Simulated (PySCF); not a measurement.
**Computed properties of C4H12Si, SMILES C[Si](C)(C)C**

C₄H₁₂Si, SMILES C[Si](C)(C)C. Coordinates come from a PBE0-D3(BJ)/def2-SVP optimisation. The isomer is the one that the SMILES or the coordinates give; other isomers of the formula were not compared. Other conformers were not sampled. All values are computed for the isolated molecule unless a solvent is named; none is compared with measurement here.

**Structure.** The optimised structure has Td symmetry. All 45 harmonic modes at PBE0-D3(BJ)/def2-SVP (PySCF) are real, so it is a minimum. With heavy atoms numbered as in [CH3:1][Si:2]([CH3:3])([CH3:4])[CH3:5], the four Si–C bonds are equal by symmetry, at 1.884 Å.

**Vibrations.** The strongest infrared lines (harmonic, unscaled, degenerate partners summed) lie at 876 cm⁻¹ (421 km/mol, H 53 %, Si 25 %, C 22 %), 1258 cm⁻¹ (126 km/mol, H 77 %, C 23 %), 3154 cm⁻¹ (54 km/mol, H 91 %, C 9 %). The softest mode is at 147 cm⁻¹ and the zero-point energy is 92.4 kcal/mol.

**Electronic structure.** ωB97X/def2-TZVP (PySCF) places the frontier levels at -10.72 and 2.72 eV, a gap of 13.44 eV, and gives a dipole moment of 0.00 D and a mean polarisability of 74.6 bohr³.

**Excitations.** TDA-ωB97X/def2-SVPD (PySCF) has S1 at 8.52 eV (146 nm, f = 0.328, bright); the most intense of the 10 singlets computed lies at 8.52 eV (f = 0.33). Strengths of degenerate partners are summed. T1 (TDA) is at 8.32 eV, 0.20 eV under S1. No vertical singlet excitation falls in the visible range (under 3.1 eV).

**NMR.** This molecule is tetramethylsilane (TMS), the usual reference for ¹H, ¹³C and ²⁹Si, so its shifts are zero by definition. GIAO isotropic shieldings at KT2/pcSseg-1 (PySCF) (non-relativistic, atoms alike by connectivity averaged): ¹³C 183.2 ppm; ¹H 31.2 ppm; ²⁹Si 361.1 ppm.
